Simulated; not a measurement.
Values are calculated unless marked as measured or tabulated.
Species: Ac. Configuration: [Rn] 6d1 7s2.

Code: a radial shooting solver on a logarithmic mesh with Libxc functionals. Model: scalar-relativistic Kohn-Sham, PBEsol, spin-unpolarised, spherical densities, point nucleus.

Energy parts (hartree):
| part | energy |
|---|---|
| total | -25697.4442 |
| kinetic | 29857.0628 |
| electron-nucleus | -64751.1224 |
| Hartree | 9635.0114 |
| exchange-correlation | -438.3960 |

Orbitals (lengths in bohr, moments of r in powers of bohr; r(90%) holds 90 % of the orbital's charge):
\begin{tabular}{lrrrrr}
orbital & occ. & eigenvalue (hartree) & <1/r> & <r^4> & r(90%) \\ \hline
1s & 2 & -3935.470 & 116.0 & 2.327e-07 & 0.0264 \\
2s & 2 & -726.5248 & 27.30 & 0.00003240 & 0.0939 \\
2p & 6 & -609.8695 & 23.15 & 0.00002866 & 0.0909 \\
3s & 2 & -181.1649 & 10.08 & 0.001148 & 0.228 \\
3p & 6 & -148.5141 & 8.907 & 0.001340 & 0.238 \\
3d & 10 & -118.8036 & 8.296 & 0.001032 & 0.223 \\
4s & 2 & -45.00008 & 4.385 & 0.02371 & 0.483 \\
4p & 6 & -34.32565 & 3.883 & 0.03257 & 0.524 \\
4d & 10 & -23.11636 & 3.506 & 0.04162 & 0.559 \\
4f & 14 & -11.05373 & 3.154 & 0.05187 & 0.590 \\
5s & 2 & -9.65609 & 1.945 & 0.4564 & 1.01 \\
5p & 6 & -6.43339 & 1.680 & 0.7588 & 1.15 \\
5d & 10 & -2.94363 & 1.372 & 1.689 & 1.40 \\
6s & 2 & -1.49378 & 0.8197 & 11.73 & 2.27 \\
6p & 6 & -0.74012 & 0.6519 & 29.15 & 2.86 \\
6d & 1 & -0.08342 & 0.3654 & 431.4 & 5.58 \\
7s & 2 & -0.14606 & 0.2896 & 674.1 & 6.28 \\
7p & 0 & -0.04279 & 0.1987 & 3306 & 9.34 \\
\end{tabular}

The highest occupied level is 6d at -2.270 eV. Summed over all electrons, <r^2> = 110.7 bohr^2, which gives a Langevin (diamagnetic) susceptibility term of -87.7 x 10^-6 cm^3/mol.

Cost: the calculation behind this needed 0.15 s of wall time on one thread (processor not recorded).
